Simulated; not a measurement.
cis-ZrF2(amdMe)2 (C8H18F2N4Zr), 33 atoms. Hardware: 2 threads of AMD EPYC 7R13 on a shared host and a share (18 GiB) of an NVIDIA H100 80GB HBM3.

In the def2 sets Zr takes a core potential; there is no spin–orbit coupling. Single mean-field runs in def2-TZVP are fitted with def2-universal-jkfit.

Question: How many basis functions does each of these runs have, and roughly what does it cost? PBE-D4/def2-TZVP, charge -1 doublet at the geometry of the charge 0 singlet, energy, from earlier orbitals; r2SCAN-D4/def2-TZVP, charge 0 singlet, energy and forces, from earlier orbitals; B97M-V/def2-TZVP, charge 0 singlet, energy, from earlier orbitals; B97M-V/def2-TZVP, charge 1 doublet at the geometry of the charge 0 singlet, energy, from earlier orbitals; PBE0-D4/def2-TZVP, charge 1 doublet at the geometry of the charge 0 singlet, energy; PBE-D4/def2-TZVP, charge 0 triplet at the geometry of the charge 0 singlet, energy, from earlier orbitals; r2SCAN-D4/def2-TZVP, charge 0 triplet at the geometry of the charge 0 singlet, energy, from earlier orbitals; PBE-D4/def2-SVP, charge 0 singlet, relaxation, 18 steps; PBE0-D4/def2-SVP, charge 0 singlet, energy, from earlier orbitals; B97M-V/def2-TZVP, charge -1 doublet at the geometry of the charge 0 singlet, energy, from earlier orbitals; PBE0-D4/def2-TZVP, charge 0 singlet, energy and forces, from earlier orbitals; LC-ωPBE/def2-TZVP, charge 0 singlet, energy, from earlier orbitals.

Answer: Other jobs shared the machine, so times can vary by a factor of up to 3. A dash marks memory too small to be measured apart from the calling script's.

| run | functions | fitting or Cholesky vectors | wall time | peak host memory (GiB) |
| --- | --- | --- | --- | --- |
| PBE0-D4/def2-SVP, charge 0 singlet, energy, from earlier orbitals | 317 | 3645 | 3.1 s | – |
| LC-ωPBE/def2-TZVP, charge 0 singlet, energy, from earlier orbitals | 582 | 1641 | 3.3 s | – |
| PBE0-D4/def2-TZVP, charge 0 singlet, energy and forces, from earlier orbitals | 582 | 1641 | 5.5 s | 1.1 |
| r2SCAN-D4/def2-TZVP, charge 0 singlet, energy and forces, from earlier orbitals | 582 | 1641 | 5.5 s | – |
| PBE-D4/def2-TZVP, charge -1 doublet at the geometry of the charge 0 singlet, energy, from earlier orbitals | 582 | 1641 | 6 s | 1.2 |
| B97M-V/def2-TZVP, charge 0 singlet, energy, from earlier orbitals | 582 | 1641 | 6 s | 1.2 |
| PBE-D4/def2-TZVP, charge 0 triplet at the geometry of the charge 0 singlet, energy, from earlier orbitals | 582 | 1641 | 6.5 s | 1.2 |
| PBE0-D4/def2-TZVP, charge 1 doublet at the geometry of the charge 0 singlet, energy | 582 | 1641 | 6.5 s | 1.2 |
| B97M-V/def2-TZVP, charge 1 doublet at the geometry of the charge 0 singlet, energy, from earlier orbitals | 582 | 1641 | 9 s | 1.6 |
| B97M-V/def2-TZVP, charge -1 doublet at the geometry of the charge 0 singlet, energy, from earlier orbitals | 582 | 1641 | 10 s | 1.8 |
| r2SCAN-D4/def2-TZVP, charge 0 triplet at the geometry of the charge 0 singlet, energy, from earlier orbitals | 582 | 1641 | 11 s | 1.4 |
| PBE-D4/def2-SVP, charge 0 singlet, relaxation, 18 steps | 317 | 3570 | 42 s | – |
